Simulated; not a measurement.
Values are calculated unless marked as measured or tabulated.
Q: Mean orbital radii <r> (bohr) of the bohrium ion Bh13+, [Rn] 5f8, of relativity; Dirac values are averaged over j with weights 2j + 1. Spin-unpolarised spherical Kohn-Sham, LDA (Slater exchange, Perdew-Wang correlation), point nucleus unless stated (finite: rms radius 5.9733 fm), a radial shooting solver on a logarithmic mesh with Libxc functionals. A level marked "c x" has the speed of light scaled by that factor and shares open shells by 2j + 1; other Dirac levels either fill j = l - 1/2 first or share by 2j + 1.

| shell | non-rel. |
|---|---|
| 4s | 0.3005 |
| 4p | 0.2977 |
| 4d | 0.2892 |
| 4f | 0.2680 |
| 5s | 0.5870 |
| 5p | 0.6011 |
| 5d | 0.6342 |
| 5f | 0.7126 |
| 6s | 1.130 |
| 6p | 1.187 |
| 6d (empty) | 1.323 |
| 7s (empty) | 1.939 |

Give the values at the level "Dirac, c x 1.5".

A: 
shell       Dirac, c x 1.5  change of magnitude (%)
4s                  0.2797                    -6.92
4p                  0.2870                    -3.57
4d                  0.2869                    -0.79
4f                  0.2694                    +0.53
5s                  0.5497                    -6.35
5p                  0.5827                    -3.06
5d                  0.6327                    -0.23
5f                  0.7236                    +1.54
6s                   1.067                    -5.55
6p                   1.159                    -2.36
6d (empty)           1.326                    +0.25
7s (empty)           1.857                    -4.25

Of two timed runs behind this, the shorter took 0.3 s of wall time and the longer 0.45 s, on one thread (processor not recorded).
